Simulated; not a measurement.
## Energy profile

The step: SiNH₅ ([NH2][SiH3]) + CH₅N ([CH3][NH2]) → CH₇NSi ([CH3][NH][SiH3]) + NH₃; bonds formed: Si1–N7, N2–H6; bonds broken: Si1–N2, H6–N7 (atoms numbered as in the saddle structure below).

Si1  (-0.800, 0.021, -0.999)
N2  (-0.653, -1.591, 0.047)
H3  (0.383, 0.578, -1.737)
H4  (-2.008, 0.856, -0.698)
H5  (-1.393, -0.754, -2.176)
H6  (-0.266, -0.800, 0.843)
N7  (0.012, 0.582, 0.730)
C8  (1.408, 0.971, 0.725)
H9  (-1.538, -2.055, 0.219)
H10  (0.002, -2.275, -0.311)
H11  (-0.550, 1.278, 1.203)
H12  (1.610, 1.830, 0.070)
H13  (1.770, 1.215, 1.730)
H14  (2.023, 0.144, 0.353)
(Å)

Electronic energies by CCSD(T) at an estimated basis limit (MP2 extrapolated from triple and quadruple zeta, plus CCSD(T) − MP2 in triple zeta), on PBE0-D4/def2-TZVP structures; CH$_{10}$N$_{2}$Si, closed shell; no counterpoise correction. Program: an electronic-structure code. Basis: def2-TZVPP and def2-QZVPP. Cores are frozen in the correlated methods. Extrapolation: Hartree–Fock as exp(−7.88 √X), correlation as X^−2.97.

Problem. Give the profile in eV, counted from the separated reactants. (Judge from chemistry; the value comes from the calculation.)

Solution. By the calculation:
| point | eV |
| --- | --- |
| separated: SiNH$_{5}$ (linked as [NH2][SiH3]; Si1, N2, H3, H4, H5, H9, H10; singlet) + CH$_{5}$N (linked as [CH3][NH2]; H6, N7, C8, H11, H12, H13, H14; singlet) | 0.000 |
| start structure | -0.122 |
| saddle | 1.339 |
| end structure | -0.136 |
| separated: CH$_{7}$NSi (linked as [CH3][NH][SiH3]; Si1, H3, H4, H5, N7, C8, H11, H12, H13, H14; singlet) + NH$_{3}$ (N2, H6, H9, H10; singlet) | -0.034 |

No T1 diagnostic of these runs exceeds 0.010.

For scale, one of the runs: CCSD(T)/def2-TZVPP, 275 basis functions, launched by `dft run in.yaml --threads 8 --pin off --events-out ev --progress --plain --max-ram 19148MiB`. The run took 110 s on 8 CPU threads of an Arm Neoverse V1 (shared host), with 7.5 GiB of host memory at its peak.
